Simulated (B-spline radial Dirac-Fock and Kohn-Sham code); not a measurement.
## Fm⁶⁺: non-radiative channels of the 4f5/2 vacancy

System: fermium as Fm⁶⁺, [Rn] 5f8.

Input of the calculation (task.json; shells as n, l, electrons):

```json
{"items": [{
  "Z": 100,
  "q": 6,
  "cfg": [[1, 0, 2], [2, 0, 2], [2, 1, 6], [3, 0, 2], [3, 1, 6], [3, 2, 10], [4, 0, 2], [4, 1, 6], [4, 2, 10], [4, 3, 14], [5, 0, 2], [5, 1, 6], [5, 2, 10], [5, 3, 8], [6, 0, 2], [6, 1, 6]],
  "A": 257,
  "rrms": 5.8852,
  "do": ["binding", "quiet", "decay"],
  "holes": ["K", "L1", "L2", "L3", "M1", "M2", "M3", "M4", "M5", "N1", "N2", "N3", "N4", "N5", "N6", "N7"]
}]}
```

Command: `python xray_run.py task.json out`

These are calculated numbers from a radial B-spline solver; the model is one-electron (LDA, Dirac) transition rates at Dirac-Fock energies. Kinetic energies are configuration averages from the vacuum level; the two-hole energies are estimated from single-hole states.

```tsv
transition	kinetic energy (eV)	width (meV)	share (%)
N6-O1O6	15.80	51.7	8.2
N6-O1O7	18.30	12.0	1.9
N6-O3O4	41.97	44.0	7.0
N6-O3O5	58.37	31.4	5.0
N6-O2O6	100.5	47.9	7.6
N6-O2O7	102.6	9.74	1.5
N6-O4O5	183.4	10.6	1.7
N6-O3O6	197.0	73.7	11.7
N6-O4O6	324.7	66.2	10.5
N6-O4O7	326.3	7.07	1.1
N6-O5O6	338.6	99.7	15.8
N6-O6P1	425.8	9.62	1.5
N6-O6P2	456.9	9.26	1.5
N6-O6O6	477.9	34.6	5.5
N6-O6P3	478.0	13.8	2.2
N6-O6O7	480.3	57.2	9.1
```

The listed channels hold 92 % of the non-radiative rate. Summed by principal shells, of 0.631 eV in all: NOO 88.7 %, NOP 11.2 %.
